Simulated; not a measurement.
All-electron atom: Cf in [Rn] 5f10 7s2. All-electron calculation, non-relativistic Kohn-Sham, PBEsol, spin-unpolarised, spherical densities, point nucleus; relativity is left out, which matters for an element this heavy. Program: a radial shooting solver on a logarithmic mesh with Libxc functionals.

Radial electron density D(r) = 4 pi r^2 rho(r):

| r (bohr) | D(r) (e/bohr) |
|---|---|
| 0.001609 | 16.15 |
| 0.002233 | 27.54 |
| 0.0031 | 44.80 |
| 0.00427 | 67.67 |
| 0.005927 | 94.67 |
| 0.008228 | 117.9 |
| 0.01142 | 127.6 |
| 0.01586 | 122.2 |
| 0.02184 | 120.3 |
| 0.03031 | 145.8 |
| 0.04208 | 180.7 |
| 0.05841 | 175.4 |
| 0.08109 | 159.8 |
| 0.1126 | 181.1 |
| 0.155 | 154.0 |
| 0.2152 | 125.0 |
| 0.2987 | 134.8 |
| 0.4147 | 69.54 |
| 0.5757 | 47.37 |
| 0.7991 | 40.84 |
| 1.101 | 20.04 |
| 1.528 | 10.92 |
| 2.121 | 4.443 |
| 2.944 | 1.168 |
| 4.087 | 0.6165 |
| 5.673 | 0.3333 |
| 7.813 | 0.07501 |
| 10.85 | 0.005578 |
| 15.06 | 0.0001040 |

D(r) has 5 maxima, at r = 0.0116, 0.0474, 0.118, 0.274, 0.644 bohr, and minima at 0.0195, 0.0779, 0.203, 0.536 bohr, inside which lie 1.90, 11.42, 31.13, 62.22 electrons.

The run behind this needed 0.13 s of wall time on one thread (processor not recorded).
